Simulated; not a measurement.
Reactions of C3H4O2Si, SMILES `C#C[SiH2]C(=O)O`.

Isolated molecules relaxed with PBE0-D4/def2-TZVP; ΔE leaves out vibrations. CCSD(T)/CBS adds triple-zeta CCSD(T) − MP2 to the extrapolated MP2 energy (def2 sets, frozen cores). This one scheme is used for every species. DFT in def2-TZVPP. For Ga, Se outer-core shells are correlated without core-valence functions, which leaves a few kJ/mol of doubt a bond. Scalar relativity is left out up to krypton. One conformer a species, not always the lowest.

```tsv
reaction	B2PLYP (eV)
`C#C[SiH2]C(=O)O` + H₂Se → `O=C(O)[SeH]` + `C#C[SiH3]`	0.05
`C#C[SiH2]C(=O)O` + `P[SiH2][SeH]` → `C#C[SiH2]P` + `O=C(O)[SiH2][SeH]`	0.00
`C#C[SiH2]C(=O)O` + `[GaH3]` → `C#C[SiH2][GaH2]` + `O=CO`	-0.34
`C#C[SiH2]C(=O)O` + `C#CO[SiH3]` → `C#C[SiH2]C#C` + `O=C(O)O[SiH3]`	-1.42
```

**Question.** Give the CCSD(T)/CBS values in the same order. (An estimate is asked.)

**Answer.** The calculation gave: 0.10, 0.01, -0.36, -1.49 eV.

Largest T1 diagnostic: 0.016, for `O=CO`.

Wall times of runs on species here: PBE0-D4/def2-TZVP vibrational analysis (12 runs), 4.5 s to 4.6 min each. They ran on 2 to 4 threads of various AMD EPYC, Arm Neoverse and Intel Xeon processors (where recorded). Some shared hosts; development build.
